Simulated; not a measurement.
Reaction (ligand exchange at the In–O bond): `C[O][In]([CH3])[OH]` + NH₃ → `[CH3][In]([NH2])[OH]` + CH₃OH

Program: an electronic-structure code. Geometries: PBE0-D4/def2-TZVP. ΔE: electronic, gas phase. CCSD(T)/CBS adds triple-zeta CCSD(T) − MP2 to the extrapolated MP2 energy (def2 sets, frozen cores). This one scheme is used for every species. Functionals use def2-TZVPP. HSE06 is defined as in plane-wave codes. def2 core potentials past Kr. For In outer-core shells are correlated without core-valence functions, which leaves a few kJ/mol of doubt a bond. Each species was taken in one conformer, which may not be the lowest.

| level | ΔE (kJ/mol) | difference from CCSD(T)/CBS |
| --- | --- | --- |
| LDA (SPW92) | 17.3 | -2.2 |
| PBE0-D4 | 18.5 | -1.0 |
| r2SCAN0-D4 | 19.7 | 0.2 |
| BHLYP-D4 | 20.3 | 0.8 |
| ωB97X-V | 20.1 | 0.6 |
| B2PLYP | 21.1 | 1.6 |
| revPBE | 21.4 | 1.9 |
| PBE0 | 17.0 | -2.5 |
| r2SCAN0 | 19.0 | -0.5 |
| HSE06 | 17.0 | -2.5 |
| BHLYP | 18.0 | -1.5 |
| CCSD(T)/def2-SVP | 28.1 | 8.6 |
| MP2/def2-TZVPP | 18.8 | -0.7 |
| CCSD(T)/def2-TZVPP | 19.5 | 0.0 |
| HF/def2-QZVPP | 17.6 | -1.9 |
| HF/CBS(def2) | 17.6 | -1.9 |
| CCSD(T)/CBS | 19.5 | 0 |

Largest T1 diagnostic among the species: 0.015.

At CCSD(T), def2-SVP lies +8.6 kJ/mol from the extrapolated value and def2-TZVPP −0.0 kJ/mol. From r2SCAN to r2SCAN0 (25 % exact exchange), in def2-TZVPP and without D4, ΔE moves by −4.5 kJ/mol. Leaving LDA and LC-ωPBE aside and taking each functional with its dispersion term where it has one, the values, not all of them listed here, spread over 11.2 kJ/mol, from PBE-QIDH to B97M-V. LDA lies −3.7 kJ/mol from PBE without D4.

CCSD(T)/CBS has its own doubt, a few kJ/mol and more with outer-core shells, so smaller differences from it don't rank the levels.

Wall-clock times of runs on species here (4 to 12 atoms): PBE0-D4/def2-TZVPP single point (4 runs), 0.46 to 5.5 s each; r2SCAN0-D4/def2-TZVPP single point (4 runs), 0.86 to 6.5 s each; PBE0-D4/def2-TZVP relaxation (4 runs), 2.4 s to 3 min each; PBE0-D4/def2-TZVP vibrational analysis (4 runs), 7.5 s to 4.9 min each. They ran on 2 to 4 threads of various AMD EPYC, Arm Neoverse and Intel Xeon processors (where recorded). Some hosts were shared, so the times are rough. The program was a development build.
